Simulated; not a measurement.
Question: The flerovium ion Fl37+ is in [Xe] 4f14 5d(3/2: 4, 5/2: 5). Calculated with a radial shooting solver on a logarithmic mesh with Libxc functionals: Dirac Kohn-Sham, BLYP, spin-unpolarised, spherical densities, finite nucleus; Fermi nuclear charge, rms radius of each element as measured or else 0.836 A^(1/3) + 0.57 fm. Sub-shells are occupied by j as written (lower j first in brackets). One electron is removed from 5d3/2, 5p3/2, 5d5/2, 5p1/2 in turn, with full relaxation. Which removal costs least, and what does each cost?

Answer: 5d5/2 1350.5 eV; 5d3/2 1394.3 eV; 5p3/2 1566.1 eV; 5p1/2 1843.5 eV. The 5d5/2 electron leaves first.

Timing: 5 timed runs behind this needed 0.19 s of wall time each, on one thread (processor not recorded).
